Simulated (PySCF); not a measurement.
# Spinor energies of Hs(4+) (hassium, charge +4)

Start: [Rn] 5f14 6d4; 6d3/2 filled at m_j = -3/2, -1/2, +1/2, +3/2. Calculated with PySCF 2.14 in dyall-v2z (26s23p16d12f, 259 functions): generalised Hartree-Fock with the X2C-1e Hamiltonian and a Gaussian nucleus; one run each with spin-orbit coupling (SO) switched off, then screened by Boettger's factors.

| spinor shell | electrons | ε, spin-free (eV) | ε, screened SO (eV) | weight of nominal j (screened SO) | rms radius, screened SO (bohr) |
| --- | --- | --- | --- | --- | --- |
| 1s1/2 | 2 | -174405.3 | -174164.1 | 1.000 | 0.0116 |
| 2s1/2 | 2 | -35102.8 | -35024.1 | 1.000 | 0.0475 |
| 2p1/2 | 2 | -27218.4 | -33974.1 | 1.000 | 0.0390 |
| 2p3/2 | 4 | -27218.4 | -25169.9 | 1.000 | 0.0509 |
| 3s1/2 | 2 | -9445.1 | -9418.7 | 1.000 | 0.123 |
| 3p1/2 | 2 | -7313.8 | -8930.1 | 1.000 | 0.115 |
| 3p3/2 | 4 | -7313.8 | -6801.1 | 1.000 | 0.138 |
| 3d3/2 | 4 | -5843.5 | -6065.4 | 1.000 | 0.119 |
| 3d5/2 | 6 | -5843.5 | -5680.7 | 1.000 | 0.125 |
| 4s1/2 | 2 | -2722.5 | -2713.0 | 1.000 | 0.260 |
| 4p1/2 | 2 | -2023.8 | -2479.3 | 1.000 | 0.258 |
| 4p3/2 | 4 | -2023.8 | -1875.2 | 1.000 | 0.300 |
| 4d3/2 | 4 | -1457.2 | -1515.9 | 1.000 | 0.294 |
| 4d5/2 | 6 | -1457.2 | -1411.6 | 1.000 | 0.305 |
| 4f5/2 | 6 | -924.09 | -936.29 | 1.000 | 0.285 |
| 4f7/2 | 8 | -924.09 | -906.57 | 1.000 | 0.290 |
| 5s1/2 | 2 | -728.15 | -724.76 | 1.000 | 0.520 |
| 5p1/2 | 2 | -497.30 | -621.82 | 1.000 | 0.533 |
| 5p3/2 | 4 | -497.30 | -455.66 | 1.000 | 0.618 |
| 5d3/2 | 4 | -291.02 | -304.69 | 1.000 | 0.665 |
| 5d5/2 | 6 | -291.02 | -278.93 | 1.000 | 0.693 |
| 6s1/2 | 2 | -163.45 | -162.45 | 1.000 | 1.10 |
| 6p1/2 | 2 | -99.959 | -127.04 | 0.998 | 1.19 |
| 5f5/2 | 6 | -99.104 | -100.61 | 0.998 | 0.856 |
| 5f7/2 | 8 | -99.104 | -95.201 | 0.999 | 0.869 |
| 6p3/2 | 4 | -99.959 | -90.398 | 0.998 | 1.41 |
| 6d3/2 | 4 | -51.179 | -51.033 | 0.921 | 1.83 |

```
   quantity     spin-free   screened SO
E (hartree)  -42521.62344  -42800.00298
        M_J             0             0
       ⟨J²⟩         4.012         0.628
       ⟨L²⟩         6.006         4.230
       ⟨S²⟩         6.006         4.146
```

The determinant has a definite M_J but mixes levels of different J.

Each row is a mean over spinors that exchange with the open shell spreads, by up to 2.217 eV (6p3/2).

Breit and QED terms are absent; they matter most for the inner s and p1/2 levels.

Densities and radii are taken from the X2C orbitals without a picture-change correction, which distorts them close to the nucleus.

Without spin-orbit coupling the j labels of p, d and f shells carry no meaning; the spin-free column gives the mean over the occupied spinors of each nl shell, and its ⟨J²⟩ belongs to a mixture of degenerate components.

Of two timed runs behind this, the shorter took 33 s of wall time and the longer 64 s, on 8 threads of Intel Xeon Platinum 8488C. The hosts were shared with other jobs, which can slow a run. Work shared with other runs, such as the integrals, isn't counted.
